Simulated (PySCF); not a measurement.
The aim was a calculation of HfO₂, triplet, at a GFN2-xTB geometry (such geometries of metal compounds can be far from the true shape) (the multiplicity is a formal guess) (core potentials on Hf) with PySCF with HF/def2-SVP, IEF-PCM(water).

Input for PySCF:
```python
from pyscf import gto, scf, solvent

mol = gto.M(
    atom='''
Hf    0.04542226   -0.03636071    0.04428852
O     1.11343974    0.46750133   -1.30139062
O    -1.52224006   -0.14025490    0.90279391
''',
    basis='def2-svp',
    ecp={'Hf': 'def2-svp'},
    spin=2,
    verbose=3,
)

mf = scf.UHF(mol)
mf = mf.PCM()
mf.with_solvent.method = 'IEF-PCM'
mf.with_solvent.eps = 'water'
mf.kernel()
```

Output, abridged:

```
WARN: PCM is an experimental feature. It is still in testing.
Features and APIs may be changed in the future.

Traceback (most recent call last):
  File "input.py", line 19, in <module>
  File "<string>", line 2, in kernel
  File "site-packages/pyscf/scf/hf.py", line 2099, in scf
  File "site-packages/pyscf/scf/hf.py", line 132, in kernel
  File "site-packages/pyscf/solvent/_attach_solvent.py", line 88, in get_veff
  File "site-packages/pyscf/solvent/ddcosmo.py", line 764, in kernel
  File "site-packages/pyscf/solvent/pcm.py", line 470, in _get_vind
  File "site-packages/pyscf/solvent/pcm.py", line 433, in build
TypeError: unsupported operand type(s) for -: 'str' and 'float'
```

Problem. Diagnose this run.

Solution. Eps was given the solvent's name. The run stops with an error: `TypeError: unsupported operand type(s) for -: 'str' and 'float'`. Mend: 78.3553.
```diff
 mf.with_solvent.method = 'IEF-PCM'
-mf.with_solvent.eps = 'water'
+mf.with_solvent.eps = 78.3553
 mf.kernel()
```
The mended run converges to -197.02025 Eh.
